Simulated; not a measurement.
Values are calculated unless marked as measured or tabulated.
Ionisation ladder of actinium, from Ac44+ to Ac65+. Each ion is in the ground configuration listed by NIST, and IE = E(next ion) - E(this ion). Level of theory: Dirac Kohn-Sham, BLYP, spin-unpolarised, spherical densities, finite nucleus; open shells fill j = l - 1/2 first; Fermi nuclear charge, rms radius 5.6697 fm (a radial shooting solver on a logarithmic mesh with Libxc functionals).

\begin{tabular}{lrrrrrr}
species & configuration & IE, Delta-SCF (eV) & <r> HOMO (bohr) & IE, NIST (eV) & kind & error (eV) \\ \hline
Ac44+ & [Kr] 4d9 & 2366.5 & 0.336 & 2362 & theory & +4.5 \\
Ac45+ & [Kr] 4d8 & 2434.8 & 0.334 & 2430 & theory & +4.8 \\
Ac46+ & [Kr] 4d7 & 2503.8 & 0.332 & 2503 & theory & +0.8 \\
Ac47+ & [Kr] 4d6 & 2573.3 & 0.330 & 2572 & theory & +1.3 \\
Ac48+ & [Kr] 4d5 & 2643.4 & 0.328 & 2639 & theory & +4.4 \\
Ac49+ & [Kr] 4d4 & 2765.5 & 0.319 & 2762 & theory & +3.5 \\
Ac50+ & [Kr] 4d3 & 2838.1 & 0.317 & 2833 & theory & +5.1 \\
Ac51+ & [Kr] 4d2 & 2911.3 & 0.315 & 2908 & theory & +3.3 \\
Ac52+ & [Kr] 4d1 & 2985.0 & 0.313 & 2980 & theory & +5.0 \\
Ac53+ & [Kr] & 3270.2 & 0.325 & 3264 & theory & +6.2 \\
Ac54+ & [Ar] 3d10 4s2 4p5 & 3341.4 & 0.324 & 3334 & theory & +7.4 \\
Ac55+ & [Ar] 3d10 4s2 4p4 & 3412.8 & 0.322 & 3409 & theory & +3.8 \\
Ac56+ & [Ar] 3d10 4s2 4p3 & 3484.3 & 0.321 & 3479 & theory & +5.3 \\
Ac57+ & [Ar] 3d10 4s2 4p2 & 3826.7 & 0.296 & 3811 & theory & +15.7 \\
Ac58+ & [Ar] 3d10 4s2 4p1 & 3904.3 & 0.295 & 3893 & theory & +11.3 \\
Ac59+ & [Ar] 3d10 4s2 & 4115.0 & 0.299 & 4093 & theory & +22.0 \\
Ac60+ & [Ar] 3d10 4s1 & 4190.7 & 0.298 & 4175 & semi-emp. & +15.7 \\
Ac61+ & [Ar] 3d10 & 6769.7 & 0.141 & 6767 & theory & +2.7 \\
Ac62+ & [Ar] 3d9 & 6933.6 & 0.140 & 6923 & theory & +10.6 \\
Ac63+ & [Ar] 3d8 & 7099.0 & 0.139 & 7088 & theory & +11.0 \\
Ac64+ & [Ar] 3d7 & 7265.8 & 0.139 & 7265 & theory & +0.8 \\
Ac65+ & [Ar] 3d6 & 7434.0 & 0.138 & 7430 & theory & +4.0 \\
\end{tabular}

Reference values: NIST Atomic Spectra Database (exp. = measured, semi-emp. = semi-empirical, theory = theoretical value adopted there). The ionisation energy per charge of the ion left behind rises most, in proportion, at Ac61+ ([Ar] 3d10), from 68.700 to 109.19 eV. Spin polarisation and multiplet splitting are left out, so open shells lie too high by an amount that depends on their filling.

Beside tabulated values, note that spin-unpolarised runs miss the spin-polarisation part of the exchange energy of open shells.

Time and hardware: 23 timed runs behind this took 0.07 to 0.12 s of wall time each (median 0.1 s), on one thread (processor not recorded).
